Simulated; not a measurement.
Reactions of `[OH][In]([OH])[OH]`.

Computed with an electronic-structure code on PBE0-D4/def2-TZVP structures; ΔE is electronic, products minus reactants. CCSD(T)/CBS adds triple-zeta CCSD(T) − MP2 to the extrapolated MP2 energy (def2 sets, frozen cores). This one scheme is used for every species, atoms too. DFT in def2-TZVPP. B3LYP here is the variant with VWN-RPA as its local correlation; programs differ in this. No spin–orbit coupling; open shells (•) take unrestricted orbitals. Spin–orbit coupling would lower the free atoms: a little for O; strongly for In. def2 core potentials past Kr. For Br, In outer-core shells are correlated without core-valence functions, so the limit isn't a true one: a few kJ/mol of doubt a bond, and 10 to 20 or more in all where bonds break to atoms. Scalar relativity is left out up to krypton. One conformer a species, not always the lowest.

```
                                                          reaction  B3LYP-D4 (kcal/mol)  CCSD(T)/CBS(def2) (kcal/mol)
           `[OH][In]([OH])[OH]` + HCl → `[OH][In]([OH])[Cl]` + H₂O                -21.3                         -21.2
            `[OH][In]([OH])[OH]` + H–F → `[OH][In]([OH])[F]` + H₂O                 -7.4                          -5.9
                          `[OH][In]([OH])[OH]` → 3 H• + In• + 3 O•                538.7                         557.9
`[OH][In]([OH])[OH]` + `O[SiH3]` → `[OH][In]([OH])[O][SiH3]` + H₂O                 -3.1                          -4.7
           `[OH][In]([OH])[OH]` + HBr → `[OH][In]([OH])[Br]` + H₂O                -25.9                         -26.3
                 `[OH][In]([OH])[OH]` + H₂ → `[OH][InH][OH]` + H₂O                 -1.5                          -0.7
         `[OH][In]([OH])[OH]` + CH₃OH → `C[O][In]([OH])[OH]` + H₂O                  1.6                           1.0
           `[OH][In]([OH])[OH]` + H₂S → `[OH][In]([OH])[SH]` + H₂O                -15.9                         -16.2
```

Largest T1 diagnostic: 0.017, for `[OH][In]([OH])[F]`.

Wall times of runs on species here (2 to 10 atoms): PBE0-D4/def2-TZVPP single point (16 runs), 0.05 to 4.3 s each on 2 to 4 threads; B3LYP-D4/def2-TZVPP single point (16 runs), 0.1 to 6.5 s each on 2 to 4 threads; PBE0-D4/def2-TZVP relaxation (16 runs), 0.15 s to 1.7 min each on 2 to 4 threads, plus one NVIDIA H100 GPU for 2 of the runs; PBE0-D4/def2-TZVP vibrational analysis (13 runs), 0.15 s to 4.6 min each on 2 to 4 threads. They ran on various AMD EPYC and Arm Neoverse processors (where recorded). Some hosts and some GPUs were shared with other jobs. The program was a development build.
